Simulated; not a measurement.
Input (B3LYP-D3(BJ)/def2-TZVP):

Input:
```yaml
crystal:
  periodic: [false, false, false]
  atoms:
    - {symbol: C, position_ang: [-2.87399848, -0.43699330, -0.39995362]}
    - {symbol: C, position_ang: [-1.43998840, -0.72562350, -0.82934071]}
    - {symbol: C, position_ang: [-0.41921429, 0.01339793, 0.03741689]}
    - {symbol: C, position_ang: [1.00758881, -0.28600400, -0.40498415]}
    - {symbol: C, position_ang: [2.09509353, 0.33465907, 0.31154293]}
    - {symbol: O, position_ang: [1.86982116, 1.11149911, 1.28702783]}
    - {symbol: H, position_ang: [-3.04734821, -0.74673050, 0.63238022]}
    - {symbol: H, position_ang: [-3.58119250, -0.97378806, -1.03122909]}
    - {symbol: H, position_ang: [-3.10225438, 0.62788637, -0.47499342]}
    - {symbol: H, position_ang: [-1.24668301, -1.80149691, -0.77628880]}
    - {symbol: H, position_ang: [-1.30119641, -0.43671356, -1.87574069]}
    - {symbol: H, position_ang: [-0.54082890, -0.27393006, 1.08473346]}
    - {symbol: H, position_ang: [-0.59533467, 1.09066253, -0.01456475]}
    - {symbol: H, position_ang: [1.24591420, -1.36698198, -0.39949776]}
    - {symbol: H, position_ang: [1.19292128, -0.04026483, -1.46828402]}
    - {symbol: H, position_ang: [3.13314299, 0.14769400, 0.02798853]}
    - {symbol: H, position_ang: [2.66740341, 1.48505291, 1.71118562]}
basis:
  gaussian:
    orbitals: def2-TZVP
hamiltonian:
  xc: b3lyp
  dispersion: d3bj
total_charge: 1
phonons: {temperatures: {t_min: 298.15, t_max: 298.15, t_step: 100}}
```

Output:

```
Functional definition: B3LYP
integrals: 0.18 GiB planned
1535 factors; their error is unknown
0.33 GiB of the device are held for the grids
1.43 GiB of device memory are held for the factors and their scratch space
mean field: 1.40 GiB planned
mean field evaluation 1: about -7384.6771 eV, gradient 1.0e2 eV
mean field evaluation 2: about -7314.8330 eV, gradient 1.7e2 eV
mean field evaluation 4: about -7406.5860 eV, gradient 1.1e1 eV
mean field evaluation 8: about -7406.9151 eV, gradient 1.9e-1 eV
mean field evaluation 16: about -7406.8840 eV, gradient 1.1e-2 eV
mean field -7406.88403071 eV, -272.1979675623 hartree, gradient 2.7e-5 eV, S^2 0.000000; 0 other end points of the search recorded, 0 dependent functions left out
the calculation of the forces begins
reference -7406.88432492 eV, -272.1979783741 hartree; 24, 24 occupied and 228, 228 virtual orbitals, 1535 factors
these checks for a lower state are left out or cut short: stability, starts, cluster_reference, orbital_swaps, neighbouring_geometries, increment
integrals: 0.18 GiB planned
1535 factors; their error is unknown
0.34 GiB of the device are held for the grids
1.43 GiB of device memory are held for the factors and their scratch space
mean field: 1.40 GiB planned
mean field -7406.88385360 eV, -272.1979610536 hartree, gradient 2.5e-6 eV, S^2 0.000000; 0 other end points of the search recorded, 0 dependent functions left out
the calculation of the forces begins
reference -7406.88414773 eV, -272.1979718627 hartree; 24, 24 occupied and 228, 228 virtual orbitals, 1535 factors
these checks for a lower state are left out or cut short: stability, starts, cluster_reference, orbital_swaps, neighbouring_geometries, increment
integrals: 0.18 GiB planned
1535 factors; their error is unknown
0.34 GiB of the device are held for the grids
1.43 GiB of device memory are held for the factors and their scratch space
mean field: 1.40 GiB planned
mean field evaluation 32: about -7406.9150 eV, gradient 5.7e-4 eV
mean field -7406.88386659 eV, -272.1979615310 hartree, gradient 2.5e-6 eV, S^2 0.000000; 0 other end points of the search recorded, 0 dependent functions left out
the calculation of the forces begins
reference -7406.88416087 eV, -272.1979723456 hartree; 24, 24 occupied and 228, 228 virtual orbitals, 1535 factors
these checks for a lower state are left out or cut short: stability, starts, cluster_reference, orbital_swaps, neighbouring_geometries, increment
integrals: 0.18 GiB planned
1535 factors; their error is unknown
0.33 GiB of the device are held for the grids
1.43 GiB of device memory are held for the factors and their scratch space
mean field: 1.40 GiB planned
mean field -7406.88383401 eV, -272.1979603338 hartree, gradient 2.5e-6 eV, S^2 0.000000; 0 other end points of the search recorded, 0 dependent functions left out
the calculation of the forces begins
reference -7406.88412822 eV, -272.1979711458 hartree; 24, 24 occupied and 228, 228 virtual orbitals, 1535 factors
these checks for a lower state are left out or cut short: stability, starts, cluster_reference, orbital_swaps, neighbouring_geometries, increment
integrals: 0.18 GiB planned
1535 factors; their error is unknown
0.34 GiB of the device are held for the grids
1.43 GiB of device memory are held for the factors and their scratch space
mean field: 1.40 GiB planned
mean field -7406.88390861 eV, -272.1979630753 hartree, gradient 2.5e-6 eV, S^2 0.000000; 0 other end points of the search recorded, 0 dependent functions left out
[...]
reference -7406.88425697 eV, -272.1979758772 hartree; 24, 24 occupied and 228, 228 virtual orbitals, 1535 factors
these checks for a lower state are left out or cut short: stability, starts, cluster_reference, orbital_swaps, neighbouring_geometries, increment
integrals: 0.18 GiB planned
1535 factors; their error is unknown
0.34 GiB of the device are held for the grids
1.43 GiB of device memory are held for the factors and their scratch space
mean field: 1.40 GiB planned
mean field -7406.88401288 eV, -272.1979669069 hartree, gradient 2.5e-6 eV, S^2 0.000000; 0 other end points of the search recorded, 0 dependent functions left out
the calculation of the forces begins
reference -7406.88430709 eV, -272.1979777192 hartree; 24, 24 occupied and 228, 228 virtual orbitals, 1535 factors
these checks for a lower state are left out or cut short: stability, starts, cluster_reference, orbital_swaps, neighbouring_geometries, increment
integrals: 0.18 GiB planned
1535 factors; their error is unknown
0.34 GiB of the device are held for the grids
1.43 GiB of device memory are held for the factors and their scratch space
mean field: 1.40 GiB planned
mean field -7406.88402559 eV, -272.1979673740 hartree, gradient 2.5e-6 eV, S^2 0.000000; 0 other end points of the search recorded, 0 dependent functions left out
the calculation of the forces begins
reference -7406.88431978 eV, -272.1979781854 hartree; 24, 24 occupied and 228, 228 virtual orbitals, 1535 factors
these checks for a lower state are left out or cut short: stability, starts, cluster_reference, orbital_swaps, neighbouring_geometries, increment
integrals: 0.18 GiB planned
1535 factors; their error is unknown
0.34 GiB of the device are held for the grids
1.43 GiB of device memory are held for the factors and their scratch space
mean field: 1.40 GiB planned
mean field -7406.88400384 eV, -272.1979665747 hartree, gradient 2.5e-6 eV, S^2 0.000000; 0 other end points of the search recorded, 0 dependent functions left out
the calculation of the forces begins
reference -7406.88429804 eV, -272.1979773866 hartree; 24, 24 occupied and 228, 228 virtual orbitals, 1535 factors
these checks for a lower state are left out or cut short: stability, starts, cluster_reference, orbital_swaps, neighbouring_geometries, increment
integrals: 0.18 GiB planned
1535 factors; their error is unknown
0.34 GiB of the device are held for the grids
1.43 GiB of device memory are held for the factors and their scratch space
mean field: 1.40 GiB planned
mean field evaluation 416: about -7406.8840 eV, gradient 2.5e-6 eV
mean field -7406.88400068 eV, -272.1979664589 hartree, gradient 2.5e-6 eV, S^2 0.000000; 0 other end points of the search recorded, 0 dependent functions left out
the calculation of the forces begins
reference -7406.88429489 eV, -272.1979772706 hartree; 24, 24 occupied and 228, 228 virtual orbitals, 1535 factors
these checks for a lower state are left out or cut short: stability, starts, cluster_reference, orbital_swaps, neighbouring_geometries, increment
integrals: 0.18 GiB planned
1535 factors; their error is unknown
0.34 GiB of the device are held for the grids
1.43 GiB of device memory are held for the factors and their scratch space
mean field: 1.40 GiB planned
mean field -7406.88399650 eV, -272.1979663051 hartree, gradient 2.5e-6 eV, S^2 0.000000; 0 other end points of the search recorded, 0 dependent functions left out
the calculation of the forces begins
reference -7406.88429072 eV, -272.1979771173 hartree; 24, 24 occupied and 228, 228 virtual orbitals, 1535 factors
these checks for a lower state are left out or cut short: stability, starts, cluster_reference, orbital_swaps, neighbouring_geometries, increment
integrals: 0.18 GiB planned
1535 factors; their error is unknown
0.33 GiB of the device are held for the grids
1.43 GiB of device memory are held for the factors and their scratch space
mean field: 1.40 GiB planned
mean field -7406.88396081 eV, -272.1979649935 hartree, gradient 2.5e-6 eV, S^2 0.000000; 0 other end points of the search recorded, 0 dependent functions left out
the calculation of the forces begins
reference -7406.88425500 eV, -272.1979758049 hartree; 24, 24 occupied and 228, 228 virtual orbitals, 1535 factors
these checks for a lower state are left out or cut short: stability, starts, cluster_reference, orbital_swaps, neighbouring_geometries, increment
integrals: 0.18 GiB planned
1535 factors; their error is unknown
0.34 GiB of the device are held for the grids
1.43 GiB of device memory are held for the factors and their scratch space
mean field: 1.40 GiB planned
mean field -7406.88399087 eV, -272.1979660980 hartree, gradient 2.5e-6 eV, S^2 0.000000; 0 other end points of the search recorded, 0 dependent functions left out
the calculation of the forces begins
reference -7406.88428510 eV, -272.1979769111 hartree; 24, 24 occupied and 228, 228 virtual orbitals, 1535 factors
these checks for a lower state are left out or cut short: stability, starts, cluster_reference, orbital_swaps, neighbouring_geometries, increment
integrals: 0.18 GiB planned
1535 factors; their error is unknown
0.34 GiB of the device are held for the grids
1.43 GiB of device memory are held for the factors and their scratch space
mean field: 1.40 GiB planned
mean field -7406.88394905 eV, -272.1979645613 hartree, gradient 2.5e-6 eV, S^2 0.000000; 0 other end points of the search recorded, 0 dependent functions left out
the calculation of the forces begins
reference -7406.88424322 eV, -272.1979753718 hartree; 24, 24 occupied and 228, 228 virtual orbitals, 1535 factors
these checks for a lower state are left out or cut short: stability, starts, cluster_reference, orbital_swaps, neighbouring_geometries, increment
integrals: 0.18 GiB planned
1535 factors; their error is unknown
0.34 GiB of the device are held for the grids
1.43 GiB of device memory are held for the factors and their scratch space
mean field: 1.40 GiB planned
mean field evaluation 448: about -7406.9151 eV, gradient 5.3e-4 eV
mean field -7406.88398924 eV, -272.1979660383 hartree, gradient 2.5e-6 eV, S^2 0.000000; 0 other end points of the search recorded, 0 dependent functions left out
the calculation of the forces begins
reference -7406.88428346 eV, -272.1979768506 hartree; 24, 24 occupied and 228, 228 virtual orbitals, 1535 factors
these checks for a lower state are left out or cut short: stability, starts, cluster_reference, orbital_swaps, neighbouring_geometries, increment
integrals: 0.18 GiB planned
1535 factors; their error is unknown
0.34 GiB of the device are held for the grids
1.43 GiB of device memory are held for the factors and their scratch space
mean field: 1.40 GiB planned
mean field -7406.88396590 eV, -272.1979651805 hartree, gradient 2.5e-6 eV, S^2 0.000000; 0 other end points of the search recorded, 0 dependent functions left out
the calculation of the forces begins
reference -7406.88426009 eV, -272.1979759919 hartree; 24, 24 occupied and 228, 228 virtual orbitals, 1535 factors
Total energy: -7407.43524715 eV, -272.2182243926 hartree
Atom 0 at    -2.873998    -0.436993    -0.399954 Å, force     0.000152     0.000076     0.000086 eV/Å
Atom 1 at    -1.439988    -0.725623    -0.829341 Å, force    -0.000174    -0.000278    -0.000337 eV/Å
Atom 2 at    -0.419214     0.013398     0.037417 Å, force     0.000251     0.000091     0.000101 eV/Å
Atom 3 at     1.007589    -0.286004    -0.404984 Å, force     0.000753     0.000415     0.000477 eV/Å
Atom 4 at     2.095094     0.334659     0.311543 Å, force    -0.000679     0.000050     0.000095 eV/Å
Atom 5 at     1.869821     1.111499     1.287028 Å, force    -0.000241    -0.000126    -0.000144 eV/Å
Atom 6 at    -3.047348    -0.746730     0.632380 Å, force    -0.000067     0.000132     0.000106 eV/Å
Atom 7 at    -3.581192    -0.973788    -1.031229 Å, force    -0.000013    -0.000115    -0.000141 eV/Å
Atom 8 at    -3.102254     0.627886    -0.474993 Å, force    -0.000064     0.000072     0.000154 eV/Å
Atom 9 at    -1.246683    -1.801497    -0.776289 Å, force     0.000101     0.000126    -0.000006 eV/Å
Atom 10 at    -1.301196    -0.436714    -1.875741 Å, force     0.000108    -0.000028     0.000118 eV/Å
Atom 11 at    -0.540829    -0.273930     1.084733 Å, force     0.000011     0.000157    -0.000113 eV/Å
Atom 12 at    -0.595335     1.090663    -0.014565 Å, force     0.000023    -0.000143     0.000129 eV/Å
Atom 13 at     1.245914    -1.366982    -0.399498 Å, force    -0.000053     0.000053    -0.000046 eV/Å
Atom 14 at     1.192921    -0.040265    -1.468284 Å, force    -0.000049    -0.000058     0.000044 eV/Å
Atom 15 at     3.133143     0.147694     0.027989 Å, force     0.000191    -0.000119    -0.000157 eV/Å
Atom 16 at     2.667403     1.485053     1.711186 Å, force    -0.000248    -0.000306    -0.000367 eV/Å
Dipole moment:     1.747565     0.307540     0.295111 e Å
Vibrations: 71.76 107.38 135.71 170.15 244.83 288.84 393.03 547.23 655.78 738.45 796.53 909.16 916.08 932.14 1013.49 1038.84 1058.22 1126.82 1151.59 1228.49 1229.57 1299.33 1318.94 1322.69 1342.04 1388.08 1407.55 1427.31 1434.68 1488.16 1493.59 1501.38 1510.38 1621.47 2936.82 2943.34 3018.82 3039.84 3044.15 3045.40 3082.69 3101.81 3116.90 3118.91 3638.87 cm⁻¹, zero-point energy 4.178097 eV
```
